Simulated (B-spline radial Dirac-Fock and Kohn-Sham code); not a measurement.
## Bh⁺: non-radiative channels of the 4f5/2 vacancy

System: the Bh⁺ ion, configuration [Rn] 5f14 6d4 7s2 (predicted ground configuration).

Method: independent-particle radiative and Coulomb Auger rates from relativistic LDA hole-state orbitals, with Dirac-Fock energies. Computed with a radial atomic solver. Kinetic energies are configuration averages from the vacuum level; the two-hole energies are estimated from single-hole states.

| transition | kinetic energy (eV) | width (meV) | share (%) |
| --- | --- | --- | --- |
| N6-O2O5 | 45.97 | 47.0 | 3.7 |
| N6-O1O6 | 119.5 | 96.9 | 7.7 |
| N6-O1O7 | 123.7 | 25.4 | 2.0 |
| N6-O3O4 | 176.3 | 37.8 | 3.0 |
| N6-O3O5 | 200.6 | 23.7 | 1.9 |
| N6-O2O6 | 220.6 | 89.4 | 7.1 |
| N6-O2O7 | 224.0 | 18.1 | 1.4 |
| N6-O4O5 | 346.4 | 11.7 | 0.9 |
| N6-O3O6 | 372.2 | 132 | 10.4 |
| N6-O4O6 | 521.8 | 118 | 9.3 |
| N6-O5O6 | 542.5 | 179 | 14.2 |
| N6-O6P1 | 653.0 | 17.2 | 1.4 |
| N6-O6P2 | 689.4 | 16.5 | 1.3 |
| N6-O6O6 | 715.9 | 122 | 9.7 |
| N6-O6P3 | 719.4 | 21.2 | 1.7 |
| N6-O6O7 | 719.5 | 200 | 15.9 |

The listed channels hold 92 % of the non-radiative rate. Summed by principal shells, of 1.26 eV in all: NOO 90.8 %, NOP 8.8 %, NOQ 0.3 %.
